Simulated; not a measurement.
`C[Si](F)(Cl)I` + HBr → `C[Si](F)(Cl)Br` + HI at 700 K and 1 bar (ligand exchange at the Si–I bond).

Gas-phase electronic energies from the program, PBE0-D4/def2-TZVP geometries. CCSD(T)/CBS adds triple-zeta CCSD(T) − MP2 to the extrapolated MP2 energy (def2 sets, frozen cores). def2 core potentials past Kr. For Br, I outer-core shells are correlated without core-valence functions, which leaves a few kJ/mol of doubt a bond. Scalar relativity is left out up to krypton.

```tsv
species	CCSD(T)/CBS energy (Eh)	H − E (kJ/mol)	S (J/(mol·K))
`C[Si](F)(Cl)I`	-1186.13105	183.9	472.0
HBr	-2573.91920	36.5	223.7
`C[Si](F)(Cl)Br`	-3462.01883	184.1	462.5
HI	-298.03592	34.6	231.7
```

H − E and S are ideal-gas, rigid-rotor, harmonic terms from PBE0-D4/def2-TZVP, for one conformer and one mirror image of each species. 1 Eh = 2625.50 kJ/mol, R = 8.31446 J/(mol·K).

Question: By hand: ΔE, ΔH, ΔS and ΔG.

Answer: ΔE = (-3462.01883) + (-298.03592) − (-1186.13105) − (-2573.91920) = -0.00450 Eh = -11.8 kJ/mol. Δ(H − E) = 184.1 + 34.6 − 183.9 − 36.5 = -1.7, so ΔH = -13.5 kJ/mol. ΔS = 462.5 + 231.7 − 472.0 − 223.7 = -1.5 J/(mol·K). ΔG = -13.5 − 700 × (-1.5)/1000 = -12.4 kJ/mol.

Question: By hand: the equilibrium constant, and the temperature at which ΔG would vanish if ΔH and ΔS stayed fixed.

Answer: log₁₀ K = −ΔG/(RT ln 10) = 0.9. ΔG = 0 at ΔH/ΔS = 9000 K, far beyond where these terms or the molecules hold.

The number of gas molecules stays the same, so ΔS is small and ΔH decides. A doubt of 5 kJ/mol in ΔE shifts log₁₀ K by 0.4 here. Other conformers and mirror images would add mixing entropy, several J/(mol·K) or more a flexible species. These are equilibria of isolated gas molecules and say nothing of rates. Largest T1 diagnostic: 0.009 (customary marks: 0.02 for closed shells, 0.045 for open ones).

Wall times of runs on species here (2 to 8 atoms): PBE0-D4/def2-TZVP relaxation (4 runs), 2 to 30 s each; PBE0-D4/def2-TZVP vibrational analysis (4 runs), 3.5 s to 2.5 min each. They ran on 2 to 4 threads of AMD EPYC 7R13 or Intel Xeon Platinum 8488C (where recorded). Some hosts were shared, and the program was a development build.
